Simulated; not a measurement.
Input file:

```yaml
crystal:
  periodic: [false, false, false]
  atoms:
    - { symbol: Ga, position_ang: [-0.5419, -1.0035, 0.1411] }
    - { symbol: Br, position_ang: [2.2044, -1.1396, -0.5055] }
    - { symbol: H, position_ang: [-1.2222, -1.2219, -1.226] }
    - { symbol: H, position_ang: [-0.9739, -1.5705, 1.5112] }
    - { symbol: H, position_ang: [1.3781, 0.5175, 0.2258] }
    - { symbol: O, position_ang: [0.2852, 0.9559, 0.7065] }
    - { symbol: O, position_ang: [-0.5463, 1.2469, -0.4182] }
    - { symbol: H, position_ang: [-0.5834, 2.2153, -0.4349] }
basis:
  gaussian: { orbitals: def2-SVP }
hamiltonian:
  xc: pbe0
  dispersion: d4
relax:
  f_tol: 0.15
  max_steps: 25
  restrain:
    - { distance: [0, 5], at: 1.88, k: 30.0 }
    - { distance: [4, 1], at: 1.51, k: 30.0 }
    - { distance: [0, 1], at: 3.72, k: 30.0 }
    - { distance: [4, 5], at: 2.27, k: 30.0 }
output:
  orbitals: {}
```

Command:

```bash
$ dft run input.yaml --threads 2 --pin off --max-ram 3072MiB --backend cpu --events-out ev --progress --plain --runs-dir out
```

Hardware: 2 threads of Intel(R) Xeon(R) Platinum 8488C (Sapphire Rapids), on a shared host.

**Question.** Roughly how long does this run take, and how much memory?

**Answer.** 28 s, with a peak of 0.3 GiB, for 10 ionic steps.
